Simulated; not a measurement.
Problem. Coulomb parameter of the 4d shell of the cadmium ion Cd3+ in the model configuration [Kr] 4d7.5 5p1.5, as a second difference U = [E(n + 0.5) + E(n - 0.5) - 2 E(n)] / (0.5)^2 with all orbitals relaxed. "Bare": the charge of the atom changes with n. "Screened": the 5p shell takes up the change at fixed total charge, which measures U(4d,4d) + U(5p,5p) - 2 U(4d,5p). Method: scalar-relativistic Kohn-Sham, LDA (Slater exchange, Perdew-Wang correlation), spin-unpolarised, spherical densities, finite nucleus; Fermi nuclear charge, rms radius 4.6087 fm; computed with a radial shooting solver on a logarithmic mesh with Libxc functionals. Estimate both.

Solution. U(bare) = 16.394 eV, U(screened by 5p) = 3.784 eV, against the Slater integral F0(4d,4d) = 21.405 eV with frozen orbitals.

Timing: 5 timed runs behind this took 0.13 s of wall time each, on one thread (processor not recorded).
